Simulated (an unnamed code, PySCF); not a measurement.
Donor–acceptor adduct: BFH2 (SMILES BF) (first 4 atoms) with NH3 (SMILES N); geometry from B3LYP-D3(BJ)/def2-TZVP, rigid monomers moved along the line of their centres of mass till B1···N5 is 2.31 Å.
(charge 0, multiplicity 1):
```xyz
8

B     -0.1265    -0.3731     1.4373
F      0.9369     0.3792     0.9221
H     -1.2210     0.0935     1.2095
H     -0.0257    -1.5662     1.2531
N     -0.0737    -0.2741     3.7469
H     -0.1239     0.7093     4.0010
H      0.8335    -0.6297     4.0378
H     -0.7980    -0.7781     4.2505
```

Quantity: the interaction energy.

Monomers are frozen at their geometry in the pair; levels with a basis set take the counterpoise correction.

Cores are frozen in the correlated methods. CBS: X⁻³ extrapolation of the correlation energy, Hartree–Fock from the larger set.

Codes used: unnamed code; PySCF for the dispersion terms. Values without a source in brackets are computed.

Costs are ratios of core time to PBE/def2-TZVPPD (roughly 2.7 s), for whole runs (searches for the state included, and forces where a run took them) on one shared machine, so rough; each difference counts from -19.29 kcal/mol (MP2/CBS(aug-cc-pVDZ, aug-cc-pVTZ) + ΔCCSD(T)/aug-cc-pVDZ, a level with limits of its own).

```json
[
 {"level": "PBE/def2-TZVPPD", "basis functions": "199", "cost": "×1"},
 {"level": "PBE-D3(BJ)/def2-TZVPPD", "basis functions": "199", "cost": "×1"},
 {"level": "PBE0/def2-TZVPPD", "basis functions": "199", "cost": "×2"},
 {"level": "PBE0-D3(BJ)/def2-TZVPPD", "basis functions": "199", "cost": "×2"},
 {"level": "B3LYP/def2-TZVPPD", "basis functions": "199", "cost": "×2"},
 {"level": "B3LYP-D3(BJ)/def2-TZVPPD", "basis functions": "199", "cost": "×2"},
 {"level": "r2SCAN/def2-TZVPPD", "basis functions": "199", "cost": "×2"},
 {"level": "r2SCAN-D3(BJ)/def2-TZVPPD", "basis functions": "199", "cost": "×2"},
 {"level": "MP2/aug-cc-pVTZ", "basis functions": "253", "cost": "×4"},
 {"level": "wB97X-V/def2-TZVPPD", "basis functions": "199", "cost": "×4"},
 {"level": "wB97M-V/def2-TZVPPD", "basis functions": "199", "cost": "×4"},
 {"level": "CCSD(T)/aug-cc-pVDZ", "basis functions": "114", "cost": "×5"}
]
```

**Question.** Which is the cheapest listed level whose difference stays within 0.25 kcal/mol?

**Answer.** MP2/aug-cc-pVTZ (-0.10 kcal/mol, cost ×4).

Each difference (kcal/mol): PBE/def2-TZVPPD -1.29; PBE-D3(BJ)/def2-TZVPPD -2.24; PBE0/def2-TZVPPD -1.29; PBE0-D3(BJ)/def2-TZVPPD -2.13; B3LYP/def2-TZVPPD 0.70; B3LYP-D3(BJ)/def2-TZVPPD -0.85; r2SCAN/def2-TZVPPD -2.15; r2SCAN-D3(BJ)/def2-TZVPPD -2.45; MP2/aug-cc-pVTZ -0.10; wB97X-V/def2-TZVPPD -0.81; wB97M-V/def2-TZVPPD -0.92; CCSD(T)/aug-cc-pVDZ 0.96.
